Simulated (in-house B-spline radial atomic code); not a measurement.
Whole-atom quantities along the 35-electron series, configuration [Ar] 3d10 4s2 4p5. Breit and QED terms are first order and not part of the total energy; the density at the nucleus is averaged over the nuclear charge. Computed with a B-spline radial code for spherical atoms: Dirac-Hartree-Fock, average of the configuration, finite nuclei.

For ions that NIST doesn't list, the configuration is carried over from the isoelectronic series.

```tsv
ion	Z	E/Z² (Eh)	Σ<r²> (bohr²)	n(0)/Z³ (bohr⁻³)	Lamb diamagnetic shielding (ppm)	repulsion over attraction	Breit energy (eV)	vacuum polarisation (eV)	Dirac less non-relativistic energy (Eh)
Hs73+	108	-3.2444	0.7303	16.367	15902.3	0.054287	1713.23	-605.72	-5222.01
Mt74+	109	-3.2611	0.71121	17.253	16216.9	0.053489	1774.8	-646.4	-5474.96
Ds75+	110	?	?	?	?	?	?	?	?
Rg76+	111	?	?	?	?	?	?	?	?
Cn77+	112	-3.3136	0.65747	20.596	17226	0.051106	1972.78	-788.97	-6307.49
Fl79+	114	-3.3506	0.62436	23.262	17956.7	0.049531	2116.67	-902.88	-6928.19
Mc80+	115	?	?	?	?	?	?	?	?
Lv81+	116	-3.3895	0.59321	26.4	18741.9	0.047964	2271.28	-1035.43	-7608.37
Ts82+	117	-3.4096	0.57832	28.17	19157.2	0.047181	2352.98	-1109.74	-7972.72
Og83+	118	-3.4303	0.56386	30.081	19588.8	0.0464	2437.8	-1189.99	-8354.32
```

(1) Fill in the row of Ds75+.

(2) Fill in the row of Rg76+.

(3) Fill in the row of Mc80+.

(4) With what power of Z does the column «Σ<r²> (bohr²)» change over this range?

Answers

(1) E/Z² (Eh): -3.2782; Σ<r²> (bohr²): 0.69272; n(0)/Z³ (bohr⁻³): 18.25; Lamb diamagnetic shielding (ppm): 16542; repulsion over attraction: 0.052693; Breit energy (eV): 1838.51; vacuum polarisation (eV): -690.31; Dirac less non-relativistic energy (Eh): -5739.8.

(2) E/Z² (Eh): -3.2958; Σ<r²> (bohr²): 0.67482; n(0)/Z³ (bohr⁻³): 19.409; Lamb diamagnetic shielding (ppm): 16878.8; repulsion over attraction: 0.051896; Breit energy (eV): 1904.53; vacuum polarisation (eV): -738.02; Dirac less non-relativistic energy (Eh): -6017.55.

(3) E/Z² (Eh): -3.3698; Σ<r²> (bohr²): 0.60855; n(0)/Z³ (bohr⁻³): 24.811; Lamb diamagnetic shielding (ppm): 18342.8; repulsion over attraction: 0.048745; Breit energy (eV): 2192.62; vacuum polarisation (eV): -966.94; Dirac less non-relativistic energy (Eh): -7260.91.

(4) A fit of the logarithm of its size against log Z from Z = 108 to 118 has slope -2.92. Unscreened non-relativistic hydrogenic orbitals would give -2.

Time and hardware: 20 timed runs behind this took 0.04 to 0.69 s of wall time each (median 0.28 s), on one thread (processor not recorded).
